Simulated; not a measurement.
Compare A (`CS[Si]O[SiH3]`) with its isomer B (`O[SiH]1[SiH2]CS1`).

Isolated molecules relaxed with PBE0-D4/def2-TZVP; ΔE leaves out vibrations. CCSD(T)/CBS is the MP2 limit (def2-TZVPP, def2-QZVPP) plus CCSD(T) − MP2 in def2-TZVPP, frozen cores. Functionals use def2-TZVPP. B3LYP here is the variant with VWN-RPA as its local correlation; programs differ in this. One conformer a species, not always the lowest.

(1) Which isomer does CCSD(T)/CBS put lower? Give the gap. (Estimate.)

(2) Give E(B) − E(A) in kJ/mol with r2SCAN-D4, CCSD(T)/def2-TZVPP, B3LYP-D4, B3LYP, MP2/def2-TZVPP, CCSD/def2-TZVPP, PBE0-D4. (Best estimate.)

Largest T1 diagnostic: 0.014.

Results:

(1) Computed: A, by 28.7 kJ/mol.

(2) Computed: r2SCAN-D4 19.4, CCSD(T)/def2-TZVPP 34.8, B3LYP-D4 47.7, B3LYP 51.1, MP2/def2-TZVPP 26.3, CCSD/def2-TZVPP 38.3, PBE0-D4 9.8. None reverses the order clearly.

In def2-TZVPP, CCSD(T) changes the Hartree–Fock value by −24.8 kJ/mol (the triples alone add −3.4 kJ/mol) and MP2 changes it by −33.3 kJ/mol. The D4 term adds −3.5 kJ/mol with B3LYP and −1.5 kJ/mol with PBE0; it sums over pairs of atoms, weighted by their polarisabilities, and B3LYP, whose exchange is more repulsive, gets the larger term.

Wall times of runs on species here (11 atoms): PBE0-D4/def2-TZVPP single point (2 runs), 2.9 to 4 s each; CCSD(T)/def2-TZVPP single point (2 runs), 1.7 to 2.8 min each. They ran on 4 threads of Arm Neoverse V1 or Intel Xeon Platinum 8488C. The hosts were shared with other jobs. The program was a development build.
